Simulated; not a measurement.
Rf3+, 101 electrons, occupied as [Rn] 5f12 7s1 7p2 (not the ground configuration). All-electron calculation, scalar-relativistic Kohn-Sham, SCAN, spin-polarised, spherical densities, finite nucleus; open shells are filled with parallel spins first (spin-orbit coupling, left out, can overturn this in heavy ions); meta-GGA in the generalised Kohn-Sham scheme; Fermi nuclear charge, rms radius 5.95 fm (estimated from 0.836 A^(1/3) + 0.57 fm). Program: a radial shooting solver on a logarithmic mesh with Libxc functionals.

Normalised radial functions P(r) = r R(r), r in bohr:

```
   r/bohr * 6p up, o 7s up, + 7p up (the largest magnitude, 1.03, reaches the edge; | marks zero, & curves that meet)
 0.001696                             & o
 0.002318                             & o
 0.003192                             +*o
  0.00436                             +*o
 0.005957                             |&o
 0.008138                             |&*
  0.01121                             o+ *
  0.01531                            o| + *
  0.02092                           o | +  *
  0.02881                          o  | +  *
  0.03935                           o |+ *
  0.05376                            *&
  0.07345                       *   + |  o
   0.1011                      *   +  |  o
   0.1382                            &+
   0.1888                        o    |   +   *
   0.2579                          o  |   +   *
   0.3552                        *  + |    o
   0.4852               *       +     |     o
   0.6629                         &  +|
   0.9056                  o          |       +        *
    1.247                           o |        +                 *
    1.704                           + |            o      *
    2.328              +              |       *           o
    3.205           +                 | *            o
    4.379                   +         *    o
    5.982                          +  *o
    8.173                             &
```

6p up: eigenvalue -76.205 eV, 4 radial nodes at r = 0.0503, 0.142, 0.322, 0.704 bohr, <r> = 1.38 bohr, 90 % of the charge inside 1.96 bohr. 7s up: eigenvalue -35.186 eV, 6 radial nodes at r = 0.0121, 0.0514, 0.133, 0.288, 0.593, 1.31 bohr, <r> = 2.53 bohr, 90 % of the charge inside 3.56 bohr. 7p up: eigenvalue -24.469 eV, 5 radial nodes at r = 0.0503, 0.142, 0.320, 0.685, 1.62 bohr, <r> = 3.10 bohr, 90 % of the charge inside 4.34 bohr.

Time and hardware: the calculation behind this took 0.69 s of wall time on one thread (processor not recorded).
